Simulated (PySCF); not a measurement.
H₅B₃N₃, charge +3, singlet, at a GFN2-xTB geometry of the parent state (a state made from the parent by changing its charge); PBE/STO-3G (PySCF).

PySCF was given this input:
```python
from pyscf import gto, scf, dft

mol = gto.M(
    atom='''
B    -0.411712    1.193208   -0.107810
N    -1.445184    0.375630    0.100259
B    -0.970047   -1.012435    0.226063
N     0.419837   -1.216758    0.109937
B     1.397459   -0.226275   -0.114142
N     0.915487    1.159520   -0.238964
H    -2.434042    0.560970    0.177860
H    -1.747802   -1.855071    0.411192
H     0.749051   -2.170872    0.196144
H     2.537029   -0.432238   -0.204527
H     1.586284    1.895970   -0.399851
''',
    basis='sto-3g',
    charge=3,
    spin=0,
    verbose=4,
)

mf = dft.RKS(mol)
mf.xc = 'pbe'
mf.kernel()
```

### Question
Write the output that PySCF gives for this input, abridged.

### Answer

```
PySCF version 2.14.0

[INPUT] verbose = 4
[INPUT] num. atoms = 11
[INPUT] num. electrons = 38
[INPUT] charge = 3
[INPUT] spin (= nelec alpha-beta = 2S) = 0
[INPUT] symmetry False subgroup None
[INPUT] Mole.unit = angstrom
[INPUT] Symbol           X                Y                Z      unit          X                Y                Z       unit  Magmom
[...]
nuclear repulsion = 192.00505918862
number of shells = 23
number of NR pGTOs = 105
number of NR cGTOs = 35
basis = sto-3g
ecp = {}

******** <class 'pyscf.dft.rks.RKS'> ********
method = RKS
initial guess = minao
damping factor = 0
level_shift factor = 0
DIIS = <class 'pyscf.scf.diis.CDIIS'>
diis_start_cycle = 1
diis_space = 8
diis_damp = 0
SCF conv_tol = 1e-09
SCF conv_tol_grad = None
SCF max_cycles = 50
direct_scf = True
direct_scf_tol = 1e-13
XC library pyscf.dft.libxc version 7.1.2
    S. Lehtola, C. Steigemann, M. J. T. Oliveira, and M. A. L. Marques,  SoftwareX 7, 1–5 (2018)
XC functionals = pbe
    J. P. Perdew, K. Burke, and M. Ernzerhof,  Phys. Rev. Lett. 77, 3865 (1996)
    J. P. Perdew, K. Burke, and M. Ernzerhof,  Phys. Rev. Lett. 78, 1396 (1997)
    J. P. Perdew, K. Burke, and M. Ernzerhof,  Phys. Rev. Lett. 77, 3865 (1996)
    J. P. Perdew, K. Burke, and M. Ernzerhof,  Phys. Rev. Lett. 78, 1396 (1997)
radial grids:
    Treutler-Ahlrichs [JCP 102, 346 (1995); DOI:10.1063/1.469408] (M4) radial grids

becke partition: Becke, JCP 88, 2547 (1988); DOI:10.1063/1.454033
pruning grids: <function nwchem_prune>
grids dens level: 3
symmetrized grids: False
atomic radii adjust function: <function treutler_atomic_radii_adjust>
small_rho_cutoff = 0
Set gradient conv threshold to 3.16228e-05
Initial guess from minao.
tot grids = 132888
init E= -239.458145490126
[...]
cycle= 1 E= -236.739125934487  delta_E= 2.72  |g|= 0.611  |ddm|= 4.59

WARN: HOMO -0.885319207364443 == LUMO -0.885257341175855

cycle= 2 E= -233.980070745325  delta_E= 2.76  |g|= 2.04  |ddm|= 4.21
[...]
cycle= 3 E= -236.707026467218  delta_E= -2.73  |g|= 0.646  |ddm|=  3.3
[...]
cycle= 4 E= -236.640580382528  delta_E= 0.0664  |g|= 0.824  |ddm|= 2.28
[...]
cycle= 5 E= -236.714869757186  delta_E= -0.0743  |g|= 0.664  |ddm|= 0.386
[...]
cycle= 6 E= -236.777610249118  delta_E= -0.0627  |g|= 0.597  |ddm|= 2.53
[...]
cycle= 7 E= -236.678776983179  delta_E= 0.0988  |g|= 0.744  |ddm|= 2.54
[...]
cycle= 8 E= -236.683038410238  delta_E= -0.00426  |g|= 0.741  |ddm|= 0.0286
[...]
[...]
[...]
cycle= 21 E= -236.628838361329  delta_E= 0.143  |g|= 0.735  |ddm|= 2.33
[...]
cycle= 22 E= -236.660721451527  delta_E= -0.0319  |g|= 0.69  |ddm|= 0.118
[...]
cycle= 23 E= -236.543984749679  delta_E= 0.117  |g|= 0.927  |ddm|= 2.27
[...]
cycle= 24 E= -236.631225431414  delta_E= -0.0872  |g|= 0.723  |ddm|= 2.26
[...]
cycle= 25 E= -236.754189467706  delta_E= -0.123  |g|= 0.673  |ddm|= 2.34
[...]
cycle= 26 E= -236.742396210476  delta_E= 0.0118  |g|= 0.563  |ddm|= 2.34
[...]
cycle= 27 E= -236.736678997005  delta_E= 0.00572  |g|= 0.671  |ddm|= 2.27
[...]
cycle= 28 E= -236.751760608757  delta_E= -0.0151  |g|= 0.541  |ddm|= 2.27
[...]
cycle= 29 E= -236.642534862666  delta_E= 0.109  |g|= 0.822  |ddm|= 2.34
[...]
cycle= 30 E= -236.864688005644  delta_E= -0.222  |g|= 0.488  |ddm|= 1.12
[...]
cycle= 31 E= -236.783297622342  delta_E= 0.0814  |g|= 0.567  |ddm|= 1.86
[...]
cycle= 32 E= -236.674007092955  delta_E= 0.109  |g|= 0.662  |ddm|= 2.34
[...]
cycle= 33 E= -236.682739030886  delta_E= -0.00873  |g|= 0.662  |ddm|= 0.676
[...]
cycle= 34 E= -236.713654023157  delta_E= -0.0309  |g|= 0.611  |ddm|= 0.109
[...]
cycle= 35 E= -236.704697113257  delta_E= 0.00896  |g|= 0.629  |ddm|= 0.0918
[...]
cycle= 36 E= -236.734217774619  delta_E= -0.0295  |g|= 0.57  |ddm|= 0.271
[...]
cycle= 37 E= -236.65875520441  delta_E= 0.0755  |g|= 0.777  |ddm|= 2.25
[...]
cycle= 38 E= -236.68485939239  delta_E= -0.0261  |g|= 0.746  |ddm|= 0.116
[...]
cycle= 39 E= -236.672099270332  delta_E= 0.0128  |g|= 0.757  |ddm|= 0.563
[...]
cycle= 40 E= -236.695604676844  delta_E= -0.0235  |g|= 0.769  |ddm|= 2.57
[...]
cycle= 41 E= -236.757544822705  delta_E= -0.0619  |g|= 0.64  |ddm|= 2.55
[...]
cycle= 42 E= -236.790041607195  delta_E= -0.0325  |g|= 0.577  |ddm|=  2.4
[...]
cycle= 43 E= -236.795840694314  delta_E= -0.0058  |g|= 0.604  |ddm|= 2.52
[...]
cycle= 44 E= -236.802103141771  delta_E= -0.00626  |g|= 0.512  |ddm|=  2.3
[...]
cycle= 45 E= -236.441515520923  delta_E= 0.361  |g|= 0.872  |ddm|=  2.4
[...]
cycle= 46 E= -236.545410733269  delta_E= -0.104  |g|= 0.796  |ddm|= 1.37
[...]
cycle= 47 E= -236.642866708237  delta_E= -0.0975  |g|= 0.688  |ddm|= 1.08
[...]
cycle= 48 E= -236.518095855246  delta_E= 0.125  |g|= 0.785  |ddm|= 0.437
[...]
cycle= 49 E= -236.734896909632  delta_E= -0.217  |g|= 0.679  |ddm|= 2.27
[...]
cycle= 50 E= -236.732561448325  delta_E= 0.00234  |g|= 0.678  |ddm|= 0.118
SCF not converged.
SCF energy = -236.732561448325
```

Convergence was not reached.
